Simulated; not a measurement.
All-electron atom: Pa77+ in [Ne] 3s2 3p2. Method: non-relativistic Kohn-Sham, TPSS, spin-polarised, spherical densities, point nucleus; open shells are filled with parallel spins first (spin-orbit coupling, left out, can overturn this in heavy ions); meta-GGA in the generalised Kohn-Sham scheme; relativity is left out, which matters for an element this heavy; computed with a radial shooting solver on a logarithmic mesh with Libxc functionals.

Unscreened Slater integrals over Kohn-Sham orbitals (cm^-1). They are taken over the spin-up orbitals.

| integral | value |
|---|---|
| F0(3p,3p) | 1312300 |
| F2(3p,3p) | 659920 |
| F0(3p,3s) | 1267000 |
| G1(3p,3s) | 797260 |
| F0(3p,2p) | 1723200 |
| F2(3p,2p) | 458950 |
| G0(3p,2p) | 178220 |
| G2(3p,2p) | 200570 |
| F0(3p,2s) | 1658000 |
| G1(3p,2s) | 147810 |
| F0(3s,3s) | 1231100 |
| F0(3s,2p) | 1610500 |
| G1(3s,2p) | 171440 |
| F0(3s,2s) | 1565900 |
| G0(3s,2s) | 135700 |
| F0(2p,2p) | 3446900 |
| F2(2p,2p) | 1658300 |
| F0(2p,2s) | 3098200 |
| G1(2p,2s) | 1711000 |
| F0(2s,2s) | 2884800 |

Derived for the open shells (J is the average intra-shell exchange parameter used in DFT+U). 3p: J = F2/5 = 132000 cm^-1.

Run time: the calculation behind this took 0.11 s of wall time on one thread (processor not recorded).
